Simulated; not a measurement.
Reactions of CH₈OSi₂ (`C[SiH2]O[SiH3]`).

Computed with an electronic-structure code on PBE0-D4/def2-TZVP structures; ΔE is electronic, products minus reactants. CCSD(T)/CBS adds triple-zeta CCSD(T) − MP2 to the extrapolated MP2 energy (def2 sets, frozen cores). Small cases extrapolate CCSD(T) itself. Functionals use def2-TZVPP. For Br, Ge outer-core shells are correlated without core-valence functions, which leaves a few kJ/mol of doubt a bond. Scalar relativity is left out up to krypton. One conformer a species, not always the lowest.

```
                                                                                   reaction  ωB97M-V (kJ/mol)  r2SCAN-D4 (kJ/mol)  MP2/CBS(def2) (kJ/mol)  ωB97X-V (kJ/mol)
                                `C[SiH2]O[SiH3]` + `O=CCCBr` → `[SiH3]O[SiH2]Br` + `CCCC=O`              -114                -114                    -118              -114
                              `C[SiH2]O[SiH3]` + `BBC(C)=O` → `BB[SiH2]C` + `CC(=O)O[SiH3]`                90                  87                     103                85
                                  `C[SiH2]O[SiH3]` + `O[Si]O` → `O[Si]O[SiH3]` + `C[SiH2]O`                 9                  10                      10                10
                                `C[SiH2]O[SiH3]` + `O[SiH3]` → `[SiH3]O[SiH2]O[SiH3]` + CH₄              -129                -129                    -133              -129
             `C[SiH2]O[SiH3]` + `[F][AlH][GeH3]` → `[CH3][Al]([F])[GeH3]` + `[SiH3]O[SiH3]`                 1                  -1                      -1                 2
                `C[SiH2]O[SiH3]` + `CC(C)[NH][AlH2]` → `[AlH2][NH][SiH2]O[SiH3]` + `CC(C)C`               -93                 -91                    -100               -91
                              `C[SiH2]O[SiH3]` + `CCC(=N)N` → `C[SiH2]C(=N)N` + `CCO[SiH3]`               183                 181                     195               181
      `C[SiH2]O[SiH3]` + `CN([SiH2]Cl)[SiH2]Cl` → `CN([SiH3])[SiH2]Cl` + `C[SiH2]O[SiH2]Cl`                -3                  -3                      -3                -3
                              `C[SiH2]O[SiH3]` + `NC1=NCC1` → `C[SiH2]O[SiH2]N` + `C1=NCC1`               -67                 -58                     -71               -61
`C[SiH2]O[SiH3]` + `C[Si@@H](Cl)S[Si@@H](F)Cl` → `C[SiH2]S[SiH](C)Cl` + `F[SiH](Cl)O[SiH3]`               -24                 -24                     -26               -24
```

Task: Give the CCSD(T)/CBS values in the same order. (Best estimate.)

Result: the program gave: -115, 97, 10, -131, 0, -96, 187, -3, -72, -27 kJ/mol.

Largest T1 diagnostic: 0.019, for `BBC(C)=O`.

Extrapolated directly: `C[SiH2]O[SiH3]` + `O[Si]O` → `O[Si]O[SiH3]` + `C[SiH2]O`.

Wall-clock times of runs on species here (5 to 15 atoms): PBE0-D4/def2-TZVPP single point (31 runs), 0.25 to 11 s each on 2 to 4 threads, plus one NVIDIA H100 GPU for 3 of the runs; wB97X-V/def2-TZVPP single point (31 runs), 0.75 to 18 s each on 2 to 4 threads, plus one NVIDIA H100 GPU for 3 of the runs; PBE0-D4/def2-TZVP relaxation (31 runs), 0.85 s to 4.2 min each on 2 to 4 threads, plus one NVIDIA H100 GPU for 4 of the runs; PBE0-D4/def2-TZVP vibrational analysis (22 runs), 1.7 s to 6.1 min each on 2 to 4 threads, plus one NVIDIA H100 GPU for one of the runs. They ran on various AMD EPYC, Arm Neoverse and Intel Xeon processors (where recorded). Some hosts and some GPUs were shared with other jobs. The program was a development build.
